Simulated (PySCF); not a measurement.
Problem. Give a GFN2-xTB geometry of `CC(C)c1ncns1`.

Solution. 
Z-matrix in Å and degrees, rows numbered from 1:
```
C 
C   1  1.5302
C   2  1.5317  1  110.80
C   2  1.4865  1  109.67  3   120.55
N   4  1.2944  2  125.73  1   -56.33
C   5  1.3428  4  109.92  2  -179.20
N   6  1.3024  5  118.80  4     0.07
S   7  1.6312  6  109.42  5    -0.07
H   1  1.0876  2  110.66  3   178.17
H   1  1.0870  2  109.95  3    58.10
H   1  1.0865  2  109.80  3   -61.95
H   2  1.0951  1  109.46  3  -120.47
H   3  1.0879  2  110.69  1  -179.43
H   3  1.0870  2  109.88  1   -59.43
H   3  1.0869  2  109.86  1    60.54
H   6  1.0748  5  120.64  4  -179.90
```

The C–N distances run from 1.294 Å (C4–N5, aromatic) to 1.343 Å (N5–C6, aromatic), a spread of 0.049 Å. N5 (pyridine-type nitrogen) is bent (angle 109.9°). The C–C distances run from 1.487 Å (C2–C4, drawn single) to 1.532 Å (C2–C3, drawn single), a spread of 0.045 Å. The 5-membered ring C4–N5–C6–N7–S8 has internal angles of 91.0° to 118.8°; it is planar, 0.00 Å rms from its mean plane, widest ring torsion 0°.

Structure optimised with GFN2-xTB, isolated species.

Point group: near Cs, missed by 0.17 Å at most; the miss may be what the optimiser left on a soft mode. GFN2-xTB frequencies: not computed here. The numbers are those of one conformer (C1–C2–C4–N5 -56°).

Run time: the TDDFT PBE0/def2-SVPD run behind this (16 atoms in its input) took 49 s of wall time on one thread (processor not recorded).
